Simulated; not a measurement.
Problem. These are the eigenvalues of the occupied orbitals of an atom or ion with whole-number occupations (hartree). Method: scalar-relativistic Kohn-Sham, LDA (Slater exchange, VWN5 correlation), spin-polarised, spherical densities, finite nucleus; Fermi nuclear charge, rms radius of each element as measured or else 0.836 A^(1/3) + 0.57 fm; computed with a radial shooting solver on a logarithmic mesh with Libxc functionals.

orbital  eigenvalue
1s down   -4146.901
1s up     -4146.901
2s up     -773.4212
2s down   -773.4211
2p up     -645.9037
2p down   -645.9036
3s up     -195.5835
3s down   -195.5803
3p up     -160.0649
3p down   -160.0616
3d up     -128.5610
3d down   -128.5583
4s up     -50.48065
4s down   -50.47819
4p up     -38.86249
4p down   -38.86023
4d up     -26.95029
4d down   -26.94783
4f up     -14.25090
4f down   -14.24742
5s up     -12.22708
5s down   -12.21536
5p up      -8.64412
5p down    -8.62889
5d up      -4.82174
5d down    -4.80263
6s up      -3.01013
6s down    -2.98954
6p up      -2.09930
6p down    -2.08270
5f up      -1.41557

Which element is it, and in what charge state? The configuration may be excited. Open shells, if any, are filled with parallel spins first.

Solution. Z = 91, protactinium, charge +4: Pa4+ in [Rn] 5f1. The list shows which subshells hold electrons but not how many an open one holds; the 1s level, -4146.9 hartree, gives Z - s = 91.1 by -(Z - s)^2/2, which with screening and relativity narrows Z to a few neighbours, and the depths of the outer levels then fix element, charge and occupations together.

The calculation behind this took 0.41 s of wall time on one thread of Arm Neoverse N1. The host was shared with other jobs, which can slow a run.
